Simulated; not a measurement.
## C2H2LiP: which of two structures lies lower

Structure I: a singlet given by its coordinates. Structure II: a singlet given by its coordinates. Both are isolated molecules in the gas phase, relaxed with PBE0-D4/def2-TZVP.

I (Å):

```
atom    x (Å)   y (Å)    z (Å)
   C  -1.3723  3.2052   1.2101
   C  -0.1471  2.8281   0.7822
  Li  -1.9551  1.7774  -0.0178
   P  -2.9338  3.3949   1.4965
   H   0.3733  3.4135   0.0280
   H   0.4767  2.1892   1.4026
```

Close contacts (Å): C1–C2 1.35, C1–Li3 1.97, C1–P4 1.60, C2–Li3 2.24, Li3–P4 2.42, C2–H5 1.09, C2–H6 1.09.

II (Å):

```json
{"atom": "C", "x (Å)": "-0.7722", "y (Å)": "2.8204", "z (Å)": "1.2355"}
{"atom": "C", "x (Å)": "0.3074", "y (Å)": "3.0396", "z (Å)": "0.6600"}
{"atom": "Li", "x (Å)": "-1.3980", "y (Å)": "3.5337", "z (Å)": "-0.5185"}
{"atom": "P", "x (Å)": "-2.4562", "y (Å)": "2.8669", "z (Å)": "1.6176"}
{"atom": "H", "x (Å)": "-2.6966", "y (Å)": "1.5039", "z (Å)": "1.2753"}
{"atom": "H", "x (Å)": "1.3785", "y (Å)": "3.0632", "z (Å)": "0.6797"}
```

Close contacts (Å): C1–C2 1.24, C1–Li3 1.99, C1–P4 1.73, C2–Li3 2.13, Li3–P4 2.48, C2–H6 1.07, P4–H5 1.43.

Problem. Estimate E(II) − E(I) at the level CCSD(T)/def2-TZVPP.

Solution. Calculated at CCSD(T)/def2-TZVPP: E(II) − E(I) = +11.0 kcal/mol, so structure I lies lower.

How the difference moves with the method:

| level | geometry | E(II) − E(I) (kcal/mol) | departure from the last row (kcal/mol) | job, with rough time for the two |
| --- | --- | --- | --- | --- |
| PBE0-D4/def2-TZVP | PBE0-D4/def2-TZVP | +11.5 | +0.5 | optimisation, 28 s |
| HF/def2-TZVPP | PBE0-D4/def2-TZVP | +7.3 | −3.7 | part of the CCSD(T) run |
| MP2/def2-TZVPP | PBE0-D4/def2-TZVP | +12.4 | +1.4 | part of the CCSD(T) run |
| CCSD(T)/def2-TZVPP | PBE0-D4/def2-TZVP | +11.0 |  | single point, 33 s |

None of the levels shown reverses the order. The largest departure from CCSD(T)/def2-TZVPP is that of HF/def2-TZVPP, 3.7 kcal/mol. Levels run at GFN2-xTB geometries aren't shown.

With harmonic frequencies from PBE0-D4/def2-TZVP (ideal gas, rigid rotor, one conformer each, 298.15 K, 1 atm): the zero-point term adds −2.1 kcal/mol; ΔH is +9.1 and ΔG +8.7 kcal/mol.

The correlated steps freeze 7 core orbitals; the last core shell of Li is correlated, in a basis made for valence electrons. Mirror images aren't counted in ΔG. Programs: an electronic-structure code; the last row on 2 threads of Arm Neoverse V1 on a shared host.
